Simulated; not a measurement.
Reaction (isomerisation): `C1[CH2][GeH2][CH2]1` → `[CH3][GeH]1[CH2][CH2]1`

Calculated with an electronic-structure code (gas phase, PBE0-D4/def2-TZVP geometries, no zero-point term in ΔE). CCSD(T)/CBS is the MP2 limit (def2-TZVPP, def2-QZVPP) plus CCSD(T) − MP2 in def2-TZVPP, frozen cores. DFT in def2-TZVPP. B3LYP here is the variant with VWN-RPA as its local correlation; programs differ in this. For Ge outer-core shells are correlated without core-valence functions, which leaves a few kJ/mol of doubt a bond. Scalar relativity is left out up to krypton.

```
             level  ΔE (kJ/mol)  difference from CCSD(T)/CBS
            PBE-D4         27.3                         -0.7
         r2SCAN-D4         25.0                         -3.0
           PBE0-D4         31.8                          3.8
          B3LYP-D4         29.4                          1.4
           ωB97X-V         35.1                          7.1
           ωB97M-V         31.6                          3.6
            B2PLYP         26.9                         -1.1
               PBE         25.2                         -2.8
            r2SCAN         24.7                         -3.3
              PBE0         30.3                          2.3
             B3LYP         26.1                         -1.9
     HF/def2-TZVPP         40.1                         12.1
    MP2/def2-TZVPP         26.6                         -1.4
SCS-MP2/def2-TZVPP         30.6                          2.6
   CCSD/def2-TZVPP         32.2                          4.2
CCSD(T)/def2-TZVPP         30.1                          2.1
     HF/def2-QZVPP         39.8                         11.8
    MP2/def2-QZVPP         25.3                         -2.7
SCS-MP2/def2-QZVPP         29.7                          1.7
      HF/CBS(def2)         39.8                         11.8
     MP2/CBS(def2)         24.5                         -3.5
    CCSD/CBS(def2)         30.0                          2.0
       CCSD(T)/CBS         28.0                            0
```

Largest T1 diagnostic among the species: 0.010.

From PBE to PBE0 (25 % exact exchange), in def2-TZVPP and without D4, ΔE moves by +5.1 kJ/mol. In def2-TZVPP, CCSD(T) changes the Hartree–Fock value by −9.9 kJ/mol (the triples alone add −2.0 kJ/mol) and MP2 changes it by −13.5 kJ/mol.

CCSD(T)/CBS has its own doubt, a few kJ/mol and more with outer-core shells, so smaller differences from it don't rank the levels.

Wall-clock times of runs on species here (12 atoms): PBE-D4/def2-TZVPP single point (2 runs), 2.1 to 3.1 s each; B3LYP-D4/def2-TZVPP single point (2 runs), 3.7 to 6 s each; r2SCAN-D4/def2-TZVPP single point (2 runs), 4 to 6.5 s each; wB97M-V/def2-TZVPP single point (2 runs), 9.5 to 13 s each; PBE0-D4/def2-TZVP relaxation (2 runs), 17 to 29 s each; CCSD(T)/def2-TZVPP single point (2 runs), 2.3 to 3.6 min each. They ran on 4 threads of Arm Neoverse V1 or Arm Neoverse V2. The hosts were shared, so the times are rough. The program was a development build.
